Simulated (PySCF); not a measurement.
Compound: [Ta(CO)6]-, C₆O₆Ta (charge -1 and singlet state).
Structure used (PBE0-D3(BJ)/def2-SVP), in Å, numbered top down from 1:
```
atom  x, y, z in Å
Ta1    0.003   -0.004    0.002
C2    -0.015   -0.013    2.131
O3    -0.028   -0.018    3.288
C4     0.019    0.007   -2.128
O5     0.030    0.015   -3.284
C6     2.133   -0.004    0.016
O7     3.289   -0.004    0.024
C8    -2.127   -0.007   -0.018
O9    -3.283   -0.009   -0.032
C10   -0.001    2.126    0.014
O11   -0.005    3.282    0.021
C12    0.006   -2.133   -0.005
O13    0.010   -3.290   -0.007
```

Method: PySCF 2.14.0, density-fitted response routines, TDDFT B3LYP/def2-SVPD, vertical, gas phase, core orbitals frozen in the response, def2 core potentials past Kr. Spin–orbit coupling is left out. The geometry's basis has no diffuse functions, a weakness for an anion.

Ground-to-excited transition dipoles (e·a0, same axes as the geometry; the sign carries no meaning), for the states with f of 0.002 or more among the lowest 9:

```json
{"state": "S7", "E (hartree)": "0.1114", "μx": "0.297", "μy": "0.300", "μz": "0.092"}
{"state": "S8", "E (hartree)": "0.1114", "μx": "0.138", "μy": "-0.011", "μz": "-0.409"}
{"state": "S9", "E (hartree)": "0.1114", "μx": "-0.281", "μy": "0.310", "μz": "-0.104"}
```

Task: What oscillator strength does each state have?

Result: f = (2/3) ΔE |μ|² with ΔE in hartree (27.2114 eV).

```
state  |μ|² (au)  |μ| (D)      f
   S7      0.187     1.10  0.014
   S8      0.186     1.10  0.014
   S9      0.186     1.10  0.014
```

Task: Label these states by symmetry in Oh.

Result: From a totally symmetric ground state, an allowed state transforms like the component of the dipole operator along its μ. Every allowed level is T1u, three states with equal energy: S7/S8/S9.

Task: How is the summed strength of these states shared among x, y and z?

Result: (2/3) Σ ΔE μα² gives 0.014 for x, 0.014 for y and 0.014 for z, 0.042 in all.

Task: What peak molar absorption coefficient would the strongest computed level give as a lone Gaussian band 0.5 eV wide at half height?

Result: ε(max) = 2.175×10⁸ f / FWHM, with the width in cm⁻¹. S7/S8/S9 (f summed): 2.175×10⁸ × 0.0415 / 4033 ≈ 2200 L mol⁻¹ cm⁻¹.

S7/S8/S9 coincide within about 0.01 eV; within a degenerate level the directions of the single components are arbitrary.

No detachment energy is given for this anion; states above it aren't bound, and a finite basis only mimics them.

Time and hardware: the TDDFT B3LYP/def2-SVPD run behind this (13 atoms in its input) took 2.5 min of wall time on one thread of Arm Neoverse V1, with a peak memory of 1.5 GiB. The host was shared, so the time is rough.
